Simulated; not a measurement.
Coupled-cluster run, C3H9AlS (`C[CH](C)[AlH][SH]`).

```yaml
crystal:
  periodic: [false, false, false]
  atoms:
    - {symbol: C, position_ang: [-0.549952, -0.041506, -1.588577]}
    - {symbol: C, position_ang: [0.412345, -0.087253, -0.397994]}
    - {symbol: C, position_ang: [0.534183, 1.278450, 0.268800]}
    - {symbol: Al, position_ang: [-0.085288, -1.555177, 0.813312]}
    - {symbol: S, position_ang: [-0.503734, -1.194336, 2.930929]}
    - {symbol: H, position_ang: [-1.561241, 0.241575, -1.277898]}
    - {symbol: H, position_ang: [-0.623389, -1.003756, -2.103778]}
    - {symbol: H, position_ang: [-0.227690, 0.700447, -2.328726]}
    - {symbol: H, position_ang: [1.402690, -0.367834, -0.787472]}
    - {symbol: H, position_ang: [0.842249, 2.046443, -0.450725]}
    - {symbol: H, position_ang: [1.267575, 1.281161, 1.080008]}
    - {symbol: H, position_ang: [-0.421867, 1.605913, 0.690564]}
    - {symbol: H, position_ang: [-0.236051, -3.058814, 0.335757]}
    - {symbol: H, position_ang: [-0.262630, 0.125588, 2.844704]}
basis:
  gaussian: {orbitals: def2-TZVPP}
correlation: {method: ccsd_t}
output: {orbitals: {seedname: orbitals}}
```

```sh
$ dft run in.yaml --threads 4 --pin off --events-out ev --progress --plain --max-ram 10444MiB
```

The program prints (abridged):

```
Functional definition: HF
1738 factors; integrals over basis functions are off by at most 1.5e-3 eV
mean field evaluation 1: about -20632.7013 eV, gradient 3.7e1 eV
mean field evaluation 2: about -20632.9127 eV, gradient 3.7e1 eV
mean field evaluation 4: about -20636.9704 eV, gradient 4.1e0 eV
mean field evaluation 8: about -20637.0456 eV, gradient 2.9e-1 eV
mean field -20637.04611824 eV, -758.3974565531 hartree, gradient 2.5e-6 eV, S^2 0.000000; 0 other end points of the search recorded, 0 dependent functions left out
13 core orbitals not correlated: weight in the atoms' cores, before any rotation towards them, 1.000 or more for the frozen orbitals, at most 0.000 for the correlated occupied ones
reference -20637.04611824 eV, -758.3974565531 hartree; 15, 15 occupied and 275, 275 virtual orbitals, 1738 factors
second order -21.51113526 eV of doubles, -0.00000000 eV of singles
cycle   1  -22.60079091 eV  change    -1.1e0 eV  update   9.5e-2
cycle   2  -23.17393205 eV  change   -5.7e-1 eV  update   2.8e-2
cycle   3  -23.24955904 eV  change   -7.6e-2 eV  update   1.1e-2
cycle   4  -23.24464907 eV  change    4.9e-3 eV  update   3.0e-3
cycle   5  -23.24412242 eV  change    5.3e-4 eV  update   1.3e-3
cycle   6  -23.24392051 eV  change    2.0e-4 eV  update   4.1e-4
cycle   7  -23.24381389 eV  change    1.1e-4 eV  update   1.5e-4
cycle   8  -23.24383772 eV  change   -2.4e-5 eV  update   5.5e-5
cycle   9  -23.24384158 eV  change   -3.9e-6 eV  update   1.7e-5
perturbative correction -0.94558250 eV, -0.0347495158 hartree
Total energy: -20661.23554231 eV, -759.2864014915 hartree
```

Run time 15 min (4 threads of an Arm Neoverse V1 on a shared host); peak host memory 3.8 GiB.

MP2 recovers 88.9 % of the CCSD(T) correlation energy and the triples give 3.9 %; T1 = 0.0101.
